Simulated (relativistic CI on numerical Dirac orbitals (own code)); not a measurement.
Calculated levels, Ts16+

Computed by Dirac-Coulomb-Breit CI, KLI orbitals optimised for each configuration, a model potential for QED, unscaled Slater integrals (own radial code, finite nucleus).

Configuration list (outside the closed core [Xe] 4f14 5d10): 5f¹⁴6s²6p⁶6d, 5f¹⁴6s²6p⁶7s, 5f¹⁴6s²6p⁶6f, 5f¹⁴6s²6p⁵6d², 5f¹⁴6s²6p⁶7p, 5f¹⁴6s²6p⁶5g, 5f¹⁴6s²6p⁶6g, 5f¹⁴6s²6p⁵6d6f, 5f¹⁴6s²6p⁶7d, 5f¹⁴6s6p⁶6d², 5f¹³6s²6p⁶6d5g, 5f¹⁴6s²6p⁶8s, 5f¹⁴6s²6p⁵6d7s, 5f¹³6s²6p⁶6d². Double excitations out of closed p, d and f shells are left out; levels of such configurations are missing from the list, as are those of other unlisted configurations, and high levels can miss mixing partners.

The lowest level is 5f¹⁴6s²6p⁶6d ²D3/2, with 100 % of that term; Hund's rules for 5f¹⁴6s²6p⁶6d give ²D with J = 3/2, in agreement.

```csv
No.,Configuration,Term,J,E (cm⁻¹),%,Next component (%)
1,5f¹⁴6s²6p⁶6d,²D,3/2,0,100,
2,5f¹⁴6s²6p⁶6d,²D,5/2,72064,100,
3,5f¹⁴6s²6p⁶7s,²S,1/2,325670,100,
4,5f¹⁴6s²6p⁶7p,²P°,1/2,483784,94,3 5f¹⁴6s²6p⁵6d² ²P°
5,6p⁵6d²(3F),⁴D°,3/2,506619,44,24 ⁴F°
6,6p⁵6d²(3F),⁴D°,1/2,508759,84,11 ²P°
7,6p⁵6d²(3F),⁴F°,5/2,519028,36,23 ²D°
8,6p⁵6d²(3F),²G°,7/2,526489,33,31 ⁴G°
9,6p⁵6d²(1S),²P°,3/2,550432,27,26 ⁴P°
10,6p⁵6d²(3F),⁴D°,5/2,569952,46,24 ⁴P°
11,6p⁵6d²(3P),⁴D°,7/2,582647,40,38 ⁴F°
12,6p⁵6d²(3F),⁴G°,9/2,583049,69,17 ²G°
13,6p⁵6d²(3F),⁴D°,3/2,589254,41,37 ²D°
14,6p⁵6d²(3P),⁴P°,5/2,590790,38,37 ²F°
15,6p⁵6d²(1G),²H°,11/2,597161,61,39 ⁴G°
16,6p⁵6d²(3F),²G°,7/2,599155,46,31 ²F°
17,6p⁵6d²(3P),²S°,1/2,605856,32,30 ⁴P°
18,6p⁵6d²(1D),²F°,7/2,613541,34,31 ⁴D°
19,6p⁵6d²(3P),²D°,5/2,614155,36,34 ⁴D°
20,6p⁵6d²(3P),²D°,3/2,619343,33,32 ⁴S°
21,6p⁵6d²(1G),²G°,9/2,623301,60,22 ⁴F°
22,6p⁵6d²(1G),²F°,5/2,624232,40,34 5f¹⁴6s²6p⁶6f ²F°
23,5f¹⁴6s²6p⁶6f,²F°,7/2,653801,42,28 5f¹⁴6s²6p⁵6d² ²F°
24,6p⁵6d²(3F),²D°,3/2,654831,48,23 ⁴F°
25,5f¹⁴6s²6p⁶5g,²G,7/2,656192,100,
26,6p⁵6d²(3F),⁴G°,11/2,656789,61,39 ²H°
27,5f¹⁴6s²6p⁶5g,²G,9/2,660665,100,
28,6p⁵6d²(1D),²D°,5/2,662589,54,18 ⁴P°
29,6p⁵6d²(1G),²G°,9/2,672336,48,40 ⁴F°
30,6p⁵6d²(1D),²P°,1/2,673082,74,11 ⁴D°
31,6p⁵6d²(3P),²P°,1/2,686540,57,29 ²S°
32,6p⁵6d²(1D),²F°,7/2,688323,40,28 ⁴D°
33,5f¹⁴6s²6p⁶6f,²F°,5/2,707978,53,34 5f¹⁴6s²6p⁵6d² ²F°
34,5f¹⁴6s²6p⁶7p,²P°,3/2,709757,88,8 5f¹⁴6s²6p⁵6d² ²P°
35,6p⁵6d²(1S),²P°,3/2,716358,56,23 ²D°
36,6p⁵6d²(3F),²F°,7/2,729772,30,29 5f¹⁴6s²6p⁶6f ²F°
37,6p⁵6d²(3P),²P°,3/2,740834,53,11 ²D°
38,6p⁵6d²(3F),²D°,5/2,741783,57,13 ⁴D°
39,5f¹⁴6s²6p⁵6d7s,⁴P°,1/2,824356,90,5 ²P°
40,5f¹⁴6s²6p⁵6d7s,⁴P°,3/2,840510,63,28 ⁴D°
41,5f¹⁴6s²6p⁵6d7s,⁴D°,5/2,852299,36,33 ⁴F°
42,5f¹⁴6s²6p⁵6d7s,⁴F°,7/2,853029,50,40 ²F°
43,5f¹⁴6s²6p⁵6d7s,²P°,1/2,856364,72,25 ⁴D°
44,5f¹⁴6s²6p⁵6d7s,²D°,3/2,865560,53,18 ⁴F°
45,5f¹⁴6s²6p⁵6d7s,²F°,5/2,866552,55,17 ²D°
```

Energies count from the lowest computed level; ° marks odd parity. Percentages are summed over parent terms; the parents shown are those of the largest component, closed shells are left out there.

The mean weight of the leading LS term, summed over parents, in these 45 levels is 57 %, and that of the leading jj configuration (from the same eigenvectors) 90 %, so jj coupling describes them better and the LS labels are nominal.

At this charge energies of transitions that change n are usually good to better than 1 %, and those within a shell (Δn = 0) to a few per cent.

LS names give the leading component of a level, which can be under half, so a name can repeat, a term be missing and a line seem to break the LS rules.

Time and hardware: the calculation behind this took 2.8 s on one thread of Arm Neoverse N1. The host was shared, so the time is rough.
